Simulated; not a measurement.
Coulomb parameter of the 6d shell of the hassium ion Hs2+ in the model configuration [Rn] 5f14 6d3 7s1 7p2, as a second difference U = [E(n + 0.25) + E(n - 0.25) - 2 E(n)] / (0.25)^2 with all orbitals relaxed. "Bare": the charge of the atom changes with n. "Screened": the 7p shell takes up the change at fixed total charge, which measures U(6d,6d) + U(7p,7p) - 2 U(6d,7p). All-electron calculation, scalar-relativistic Kohn-Sham, LDA (Slater exchange, Perdew-Wang correlation), spin-unpolarised, spherical densities, point nucleus. Program: a radial shooting solver on a logarithmic mesh with Libxc functionals. Estimate both.

Answer. U(bare) = 10.829 eV, U(screened by 7p) = 1.676 eV, against the Slater integral F0(6d,6d) = 13.726 eV with frozen orbitals.

Run times: 5 timed runs behind this took 0.23 to 0.24 s of wall time each (median 0.23 s), on one thread (processor not recorded).
